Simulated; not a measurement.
Fm3+, configuration [Rn] 5f9 7s2 (not the ground configuration). Calculated with a radial shooting solver on a logarithmic mesh with Libxc functionals: scalar-relativistic Kohn-Sham, PBE, spin-unpolarised, spherical densities, finite nucleus; Fermi nuclear charge, rms radius 5.89 fm (estimated from 0.836 A^(1/3) + 0.57 fm).

Unscreened Slater integrals over Kohn-Sham orbitals (hartree).

F0(7s,7s): 0.32726
F0(7s,5f): 0.41109
G3(7s,5f): 0.024370
F0(7s,6p): 0.39127
G1(7s,6p): 0.045450
F0(7s,6s): 0.40247
G0(7s,6s): 0.019501
F0(5f,5f): 0.90736
F2(5f,5f): 0.45677
F4(5f,5f): 0.30068
F6(5f,5f): 0.22171
F0(5f,6p): 0.69498
F2(5f,6p): 0.30010
G2(5f,6p): 0.17818
G4(5f,6p): 0.13537
F0(5f,6s): 0.80111
G3(5f,6s): 0.23815
F0(6p,6p): 0.60655
F2(6p,6p): 0.33339
F0(6p,6s): 0.66107
G1(6p,6s): 0.40758
F0(6s,6s): 0.74235

Derived for the open shells (J is the average intra-shell exchange parameter used in DFT+U). 5f: F4/F2 = 0.658, F6/F2 = 0.485, J = (286 F2 + 195 F4 + 250 F6)/6435 = 0.03803 hartree.

The calculation behind this took 0.15 s of wall time on one thread (processor not recorded).
